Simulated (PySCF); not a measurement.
Chain-length series, n-germane methyl/methyl (end groups after the name). Gas-phase values, no solvent. One relaxed conformer stands for each flexible species; it need not be the lowest. Strings in code marks are SMILES.

These are PBE-D3(BJ)/def2-TZVP // PBE0-D3(BJ)/def2-SVP run with PySCF 2.14.0 values and carry that method's errors. 

```
n                                                                            species  HOMO (eV)
-  ---------------------------------------------------------------------------------  ---------
2                                  `[CH3][GeH2][GeH2][CH3]` (C–Ge–Ge–C torsion 179°)      -6.51
3  `[CH3][GeH2][GeH2][GeH2][CH3]` (C–Ge–Ge–Ge torsion 180°, Ge–Ge–Ge–C torsion 180°)      -6.35
4                                             `[GeH2]([GeH2][CH3])[GeH2][GeH2][CH3]`      -6.18
5                                       `[GeH2]([GeH2][GeH2][CH3])[GeH2][GeH2][CH3]`      -6.06
6                                   `[CH3][GeH2][GeH2][GeH2][GeH2][GeH2][GeH2][CH3]`      -5.98
```

Question: Fit the HOMO to a + b/n by least squares and give the limit of the infinite chain.

Answer: a = -5.76 eV and b = -1.58 eV, with a largest residual of 0.07 eV. The limit a is a rough one, since such series level off at large n.
